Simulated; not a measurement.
Molecular dynamics of C$_{3}$H$_{11}$ClSi

The input (input.yaml):

```yaml
crystal:
  periodic: [false, false, false]
  atoms:
    - { symbol: Si, position_ang: [0.4447, -0.1725, -0.4928] }
    - { symbol: Cl, position_ang: [1.6222, 1.871, -1.3083] }
    - { symbol: C, position_ang: [-0.2569, -1.7406, 0.3858] }
    - { symbol: C, position_ang: [-1.0859, 0.4289, -1.4468] }
    - { symbol: H, position_ang: [1.6764, -0.7435, -1.0255] }
    - { symbol: H, position_ang: [1.0884, 1.4943, 0.3191] }
    - { symbol: C, position_ang: [0.5354, 0.8581, 1.4241] }
    - { symbol: H, position_ang: [0.4675, -2.2046, 1.0488] }
    - { symbol: H, position_ang: [-0.5216, -2.4901, -0.3552] }
    - { symbol: H, position_ang: [-1.1519, -1.5506, 0.9703] }
    - { symbol: H, position_ang: [-2.0031, 0.195, -0.9139] }
    - { symbol: H, position_ang: [-1.0685, 1.4916, -1.6546] }
    - { symbol: H, position_ang: [-1.1309, -0.0855, -2.4013] }
    - { symbol: H, position_ang: [0.8456, 1.7854, 1.9208] }
    - { symbol: H, position_ang: [1.068, 0.0689, 1.9328] }
    - { symbol: H, position_ang: [-0.5295, 0.7941, 1.5969] }
magnetization:
  spin_polarized: true
basis:
  gaussian: { orbitals: STO-3G }
hamiltonian:
  xc: b3lyp
  dispersion: d4
md:
  timestep: 0.5
  n_steps: 150
  ensemble: nve
  temperature: 100.0
  initial_velocities: maxwell_boltzmann
  seed: 890011
```

Run as:

```bash
$ dft run input.yaml --threads 1 --pin off --max-ram 2048MiB --backend cpu --events-out ev --progress --plain --runs-dir out
```

It starts from a rough guess of a transition structure, not a stationary point.

Output, in part (step lines, the closing report, with atoms numbered from 0):

```
md step     0: t =     0.00 fs  T =   100.0 K  F+E_penalty+E_count = -23423.59743543 eV  E_kin = 0.180964 eV  conserved = -23423.41647143 eV  (23 SCF iters)
md step     1: t =     0.50 fs  T =   100.0 K  F+E_penalty+E_count = -23423.59746355 eV  E_kin = 0.180894 eV  conserved = -23423.41656915 eV  (22 SCF iters)
md step     2: t =     1.00 fs  T =    97.2 K  F+E_penalty+E_count = -23423.59236661 eV  E_kin = 0.175869 eV  conserved = -23423.41649738 eV  (22 SCF iters)
md step     3: t =     1.50 fs  T =    92.1 K  F+E_penalty+E_count = -23423.58306215 eV  E_kin = 0.166737 eV  conserved = -23423.41632489 eV  (22 SCF iters)
md step     4: t =     2.00 fs  T =    86.2 K  F+E_penalty+E_count = -23423.57209372 eV  E_kin = 0.155957 eV  conserved = -23423.41613707 eV  (22 SCF iters)
md step     5: t =     2.50 fs  T =    80.9 K  F+E_penalty+E_count = -23423.56233716 eV  E_kin = 0.146349 eV  conserved = -23423.41598790 eV  (22 SCF iters)
md step     6: t =     3.00 fs  T =    77.5 K  F+E_penalty+E_count = -23423.55612539 eV  E_kin = 0.140231 eV  conserved = -23423.41589438 eV  (22 SCF iters)
md step     7: t =     3.50 fs  T =    76.8 K  F+E_penalty+E_count = -23423.55491735 eV  E_kin = 0.139058 eV  conserved = -23423.41585919 eV  (22 SCF iters)
[... lines left out ...]
Total energy: -23427.29914451 eV, -860.9373639672 hartree
Atom 0 at     0.419483    -0.229646    -1.234833 Å, force    -1.958807    -1.911051    -1.300242 eV/Å
Atom 1 at     1.464403     1.459759    -1.118570 Å, force     1.914855     2.751547     0.406234 eV/Å
Atom 2 at     0.190347    -1.053395     0.384584 Å, force    -0.860790    -1.214996     0.601453 eV/Å
Atom 3 at    -1.312096     0.268244    -1.836246 Å, force     0.366942    -1.470229    -1.461835 eV/Å
Atom 4 at     1.156168    -1.103007    -2.140351 Å, force    -0.273576     0.129682     0.037384 eV/Å
Atom 5 at     1.337188     2.384524     2.673753 Å, force    -0.192958    -0.814679    -0.027958 eV/Å
Atom 6 at     0.776840     1.420767     2.693835 Å, force    -0.790413     0.716590     1.506536 eV/Å
Atom 7 at     1.121812    -1.261082     0.910309 Å, force     0.263365    -0.307206    -0.001797 eV/Å
Atom 8 at    -0.375374    -2.018096     0.213648 Å, force     0.726320     0.965457     0.329766 eV/Å
Atom 9 at    -0.408693    -0.430596     1.057009 Å, force    -0.151716    -0.071136    -0.054426 eV/Å
Atom 10 at    -1.952921     0.433138    -0.966680 Å, force    -0.257193     0.193087    -0.077802 eV/Å
Atom 11 at    -1.312333     1.141451    -2.520574 Å, force     0.027054    -0.232920     0.568343 eV/Å
Atom 12 at    -1.714174    -0.602188    -2.442752 Å, force     0.142732     1.008591     0.843679 eV/Å
Atom 13 at     0.433300     1.189538     3.733458 Å, force     0.588005     0.282365    -0.571315 eV/Å
Atom 14 at     1.340974     0.575194     2.325283 Å, force     0.585582    -0.189415    -0.283496 eV/Å
Atom 15 at    -0.144338     1.522388     2.122398 Å, force    -0.129403     0.164313    -0.514527 eV/Å
Dipole moment:    -0.305375    -0.453543     0.012105 e Å
```

The steps, from the saved trajectory:

```tsv
time (fs)	T (K)	potential energy less start (eV)	conserved less start (meV/atom)
0.0	100	0.000	0.00
2.5	81	0.035	0.03
5.0	91	0.016	0.02
7.5	118	-0.033	0.02
10.0	139	-0.071	0.00
12.5	152	-0.094	0.02
15.0	170	-0.126	0.02
17.5	194	-0.170	0.01
20.0	190	-0.162	0.02
22.5	192	-0.166	0.00
25.0	191	-0.163	0.03
27.5	220	-0.217	0.00
30.0	230	-0.234	0.03
32.5	262	-0.293	-0.02
35.0	284	-0.333	0.06
37.5	402	-0.548	-0.02
40.0	499	-0.721	0.06
42.5	683	-1.056	-0.04
45.0	849	-1.356	0.04
47.5	1081	-1.776	-0.04
50.0	1236	-2.056	0.03
52.5	1403	-2.358	-0.03
55.0	1530	-2.587	0.03
57.5	1710	-2.915	-0.03
60.0	1831	-3.132	0.03
62.5	1969	-3.382	-0.02
65.0	2067	-3.559	0.03
67.5	2196	-3.794	-0.04
70.0	2234	-3.861	0.00
72.5	2219	-3.835	-0.02
75.0	2146	-3.701	0.02
```

The run went to its last step. The conserved energy stayed within 0.063 meV per atom of its start (net change 0.024 meV per atom), so the integration is sound. The system heated up, since it started high on the potential surface and ran downhill. A run of 0.075 ps of so small a system gives no equilibrium averages. The orbitals stay closed-shell, which can raise the energy where a bond breaks towards radicals; this wasn't checked here. Limits of this set-up: minimal basis.

The step under study would form Si1–C7, Cl2–H6 and break Si1–Cl2, H6–C7. These pairs go: Si1–C7 2.18 → 4.28 Å, Cl2–H6 1.75 → 3.91 Å, Si1–Cl2 2.50 → 1.99 Å, H6–C7 1.39 → 1.11 Å. In the last frame they stand as before the step (other bonds may differ from the relaxed reactants and products). It ends as C2H7ClSi + CH4. Pairs count as bonded within 1.25 times the sum of covalent radii (0.12 Å more for H–H).

Last frame:

```xyz
16
Properties=species:S:1:pos:R:3
Si 0.419 -0.230 -1.235
Cl 1.464 1.460 -1.119
C 0.190 -1.053 0.385
C -1.312 0.268 -1.836
H 1.156 -1.103 -2.140
H 1.337 2.385 2.674
C 0.777 1.421 2.694
H 1.122 -1.261 0.910
H -0.375 -2.018 0.214
H -0.409 -0.431 1.057
H -1.953 0.433 -0.967
H -1.312 1.141 -2.521
H -1.714 -0.602 -2.443
H 0.433 1.190 3.733
H 1.341 0.575 2.325
H -0.144 1.522 2.122
```

The run took 11 min on 1 thread of Arm Neoverse V2, on a shared host, peak memory 0.17 GiB.
